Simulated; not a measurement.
Reaction (formal exchange of groups at a Zn–S bond): `B[S][ZnH]` + CH₄ → `[CH3][ZnH]` + `BS`

Isolated molecules relaxed with PBE0-D4/def2-TZVP; ΔE leaves out vibrations. CBS: MP2 limit from def2 TZ/QZ plus the TZ coupled-cluster correction, frozen cores. This one scheme is used for every species. DFT in def2-TZVPP. Scalar relativity is left out up to krypton.

(1) Is it downhill or uphill in electronic energy at CCSD(T)/CBS, and by how much? (An estimate is asked.)

(2) What do these levels give: B97M-V, PBE0-D4, PBE0, RPA@PBE/def2-TZVPP, HF/def2-QZVPP, CCSD/def2-QZVPP? (Estimate.)

Largest T1 diagnostic among the species: 0.017.

Answers

(1) Computed: Uphill: ΔE = +117.2 kJ/mol.

(2) The calculation gave: B97M-V 117.7, PBE0-D4 115.8, PBE0 114.2, RPA@PBE/def2-TZVPP 105.2, HF/def2-QZVPP 125.7, CCSD/def2-QZVPP 115.6 kJ/mol.

From PBE to PBE0 (25 % exact exchange), in def2-TZVPP and without D4, ΔE moves by +5.5 kJ/mol. Leaving LDA and LC-ωPBE aside and taking each functional with its dispersion term where it has one, the values, not all of them listed here, spread over 13.1 kJ/mol, from BLYP-D4 to r2SCAN0-D4. In def2-TZVPP, CCSD(T) changes the Hartree–Fock value by −12.6 kJ/mol (the triples alone add +0.1 kJ/mol) and MP2 by −11.1 kJ/mol.

Wall-clock times of runs on species here (5 to 6 atoms): BLYP-D4/def2-TZVPP single point (4 runs), 0.25 to 1.7 s each; PBE0-D4/def2-TZVP vibrational analysis (4 runs), 1.7 to 59 s each. They ran on 2 to 4 threads of AMD EPYC 7R13 or Arm Neoverse V2 (where recorded). Some hosts were shared, and the program was a development build.
